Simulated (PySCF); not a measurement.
# Magnetic susceptibility: B(H2O)Me3, C3H11BO

Geometry:
```csv
atom,x (Å),y (Å),z (Å)
B1,-0.070,0.010,-0.039
O2,-0.091,0.018,1.722
H3,0.518,0.735,1.930
H4,0.323,-0.826,1.931
C5,1.515,0.003,-0.369
H6,1.673,-0.028,-1.444
H7,2.037,-0.863,0.042
H8,2.032,0.896,-0.010
C9,-0.843,1.374,-0.405
H10,-0.963,1.468,-1.481
H11,-0.313,2.266,-0.071
H12,-1.841,1.408,0.027
C13,-0.846,-1.359,-0.384
H14,-1.838,-1.392,0.062
H15,-0.310,-2.250,-0.053
H16,-0.983,-1.461,-1.458
```

The calculation used GIAO HSE06/def2-SVP magnetisability, rotational g tensor and spin-rotation constants, non-relativistic, gas phase in PySCF 2.14.0. Geometry: GFN2-xTB.

Problem. What are the magnetisability and the molar susceptibility?

Solution. Isotropic -1093 × 10⁻³⁰ J/T², or -65.8 × 10⁻⁶ cm³/mol; principal values -1148, -1072, -1060 × 10⁻³⁰ J/T², anisotropy 83 × 10⁻³⁰ J/T² (root of half the summed squared differences of the principal values). The susceptibility is in cgs units.

Problem. Split it along the inertial axes a, b, c into diamagnetic and paramagnetic parts about the centre of mass, with the quadrupole moment.

Solution. 
| axis | χ (10⁻⁶ cm³/mol) | diamagnetic (10⁻⁶ cm³/mol) | paramagnetic (10⁻⁶ cm³/mol) | summed x² of all electrons (Å²) | quadrupole Θ (D Å) |
| --- | --- | --- | --- | --- | --- |
| a | -65.9 | -411.8 | 345.9 | 49.6 | +3.83 |
| b | -64.3 | -407.6 | 343.4 | 50.6 | -0.99 |
| c | -67.3 | -424.9 | 357.6 | 46.5 | -2.83 |

Anisotropies 2χaa − χbb − χcc = -0.2 and 2χbb − χaa − χcc = +4.7 × 10⁻⁶ cm³/mol. Θ is traceless in Buckingham's convention.

Problem. And the rotational g tensor?

Solution. 
```csv
axis,rotational constant (GHz),g,nuclear part,electronic part
a,3.9054,+0.0080,0.6427,-0.6347
b,3.8936,+0.0101,0.6382,-0.6281
c,3.8107,+0.0173,0.6575,-0.6402
```
Asymmetric top; isotopes 11B, 12C, 1H, 16O; no vibrational averaging.

The PySCF run behind this (16 atoms in its input) took 21 s (wall time) on one thread of Arm Neoverse V1, with a peak memory of 0.55 GiB. The host was shared, so the time is rough.
